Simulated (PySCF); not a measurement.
Match the calculated data to a structure.

All candidates are C7H12F (charge +1).

| technique | computed result |
| --- | --- |
| Rotational structure | rotational constants A, B, C: 2.454, 1.623, 1.070 GHz [GFN2-xTB] |
| NMR, other nuclei | isotropic shieldings of nuclei other than C and H, by class: 96 (1 F) ppm [GIAO PBE0/pcSseg-1] |
| 1H NMR | chemical shifts (computed TMS as zero) by class: 9.85 (1 H), 3.53 (3 H), 3.43 (3 H), 2.98 (2 H), 1.37 (3 H) ppm [GIAO PBE0/pcSseg-1] |
| 13C NMR | chemical shifts (computed TMS as zero) by class: 232.7 (1 C), 224.6 (1 C), 152.2 (1 C), 32.2 (1 C), 24.6 (1 C), 22.8 (1 C), 17.0 (1 C) ppm [GIAO PBE0/pcSseg-1] |

Electronic properties: PySCF, gas phase, density fitting. Levels stand in brackets. Isolated species at its GFN2-xTB geometry (one conformer only). NMR classes are plain means over equivalent atoms (diastereotopic ones count apart unless rotation or inversion swaps them), as if these changed places fast.

Question: Which candidate is it?
A. `C[CH+]/C(CC)=C(\C)F`
B. `C[C+](CCF)C1CC1`
C. `C=C[C+](CF)CCC`
D. `FC[C+]1CCCCC1`

Answer: A. It is `C[CH+]/C(CC)=C(\C)F`. Numbering: `[CH3:1][CH+:2]/[C:3]([CH2:4][CH3:5])=[C:6](\[CH3:7])[F:8]`. 7 carbons fall into 7 classes; from least to most shielded: carbon bonded to 2 C and F [C6] (232.7 ppm), carbon bonded to 2 C and H [C2] (224.6 ppm), carbon bonded to 3 C [C3] (152.2 ppm), methyl carbon [C1] (32.2 ppm), allylic carbon [C7] (24.6 ppm), allylic carbon [C4] (22.8 ppm), methyl carbon [C5] (17.0 ppm). Hydrogen classes from least to most shielded: 1 H on a carbon bonded to 2 C and H, C2 (9.85 ppm), 3 H on a methyl carbon, C1 (3.53 ppm), 3 H on an allylic carbon, C7 (3.43 ppm), 2 H on an allylic carbon, C4 (2.98 ppm), 3 H on a methyl carbon, C5 (1.37 ppm, a mean of values up to 0.8 ppm apart in this geometry). The other shieldings belong to: 96 ppm, vinyl fluorine [F8]. The optimised geometry has point group C1 and is an asymmetric top.

The others, at the same levels:
- `C[C+](CCF)C1CC1` fails: it has 6 carbon classes against 7; its computed 13C shifts are 307.9 (1 C), 88.4 (1 C), 63.9 (1 C), 54.0 (2 C), 51.9 (1 C), 42.9 (1 C) ppm, 1H shifts are 5.46 (2 H), 3.88 (1 H), 3.86 (2 H), 3.86 (2 H), 3.83 (3 H), 3.31 (2 H) ppm and rotational constant A is 2.595 GHz (against 2.454 GHz).
- `C=C[C+](CF)CCC` fails: its computed 13C shifts are 275.1 (1 C), 185.6 (1 C), 140.6 (1 C), 95.7 (1 C), 54.1 (1 C), 50.9 (1 C), 23.9 (1 C) ppm, 1H shifts are 8.97 (1 H), 8.59 (1 H), 7.72 (1 H), 6.59 (2 H), 4.12 (2 H), 2.28 (2 H), 2.01 (3 H) ppm and rotational constant A is 1.999 GHz (against 2.454 GHz).
- `FC[C+]1CCCCC1` fails: it has 5 carbon classes against 7; its computed 13C shifts are 354.5 (1 C), 101.0 (1 C), 60.8 (2 C), 33.0 (2 C), 26.3 (1 C) ppm, 1H shifts are 6.83 (2 H), 4.34 (4 H), 2.72 (4 H), 1.99 (2 H) ppm and rotational constant A is 3.795 GHz (against 2.454 GHz).

Each candidate is one conformer, not necessarily the lowest. Dipoles, sizes and rotational constants follow the conformer. The torsions of the flexible species, by atom-mapped SMILES:
- `[CH3:1][CH+:2]/[C:3]([CH2:4][CH3:5])=[C:6](\[CH3:7])[F:8]`: C1–C2–C3–C4 0°, C2–C3–C4–C5 88°
- `[CH3:1][C+:2]([CH2:3][CH2:4][F:5])[CH:6]1[CH2:7][CH2:8]1`: C1–C2–C3–C4 69°, C2–C3–C4–F5 63°, C1–C2–C6–C7 149°
- `[CH2:1]=[CH:2][C+:3]([CH2:4][F:5])[CH2:6][CH2:7][CH3:8]`: C1–C2–C3–C4 176°, C2–C3–C4–F5 -177°, C2–C3–C6–C7 96°, C3–C6–C7–C8 -177°

The conformers of `FC[C+]1CCCCC1` aren't listed.

Run times: 7 timed runs behind this (inputs of 20 atoms) took 30 to 57 s of wall time each (median 45 s), on one thread of various Arm Neoverse and Intel Xeon processors (where recorded). Some hosts were shared with other jobs, which can slow a run.
